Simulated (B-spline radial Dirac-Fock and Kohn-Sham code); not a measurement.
**Two-hole binding energies of Fr²⁶⁺**

System: the Fr²⁶⁺ ion, configuration [Kr] 4d10 4f14 5s1.

Method: Dirac-Fock ΔSCF + Breit + QED. Computed with a radial atomic solver. U is the two-hole binding energy less the two single-hole energies, the effective repulsion of the holes after relaxation. Each two-hole energy is an average over J within one jj subconfiguration.

```
          holes  E(a) (eV)  E(b) (eV)  E(ab) (eV)  U (eV)
   1s⁻¹ 2p3/2⁻¹   101858.4    15744.1    118046.3   443.8
   1s⁻¹ 3p1/2⁻¹   101858.4     5020.7    107073.5   194.4
   1s⁻¹ 3d5/2⁻¹   101858.4     3696.1    105703.7   149.2
   2s⁻¹ 2p1/2⁻¹    19358.6    18622.0     38286.3   305.6
        2p1/2⁻²    18622.0    18622.0     37652.4   408.3
2p1/2⁻¹ 2p3/2⁻¹    18622.0    15744.1     34701.4   335.2
   2s⁻¹ 3p1/2⁻¹    19358.6     5020.7     24529.7   150.4
   2s⁻¹ 3d3/2⁻¹    19358.6     3832.1     23342.3   151.6
2p1/2⁻¹ 3d3/2⁻¹    18622.0     3832.1     22605.0   150.9
   2p3/2⁻¹ 3s⁻¹    15744.1     5351.3     21235.5   140.1
2p3/2⁻¹ 3p1/2⁻¹    15744.1     5020.7     20916.7   151.9
2p3/2⁻¹ 3d3/2⁻¹    15744.1     3832.1           ?       ?
2p3/2⁻¹ 3d5/2⁻¹    15744.1     3696.1     19584.2   143.9
        4f5/2⁻²      928.0      928.0      1911.3    55.3
```

Q: Give the missing two-hole energy and U.

A: E(ab) = 19729.8 eV and U = 153.6 eV.
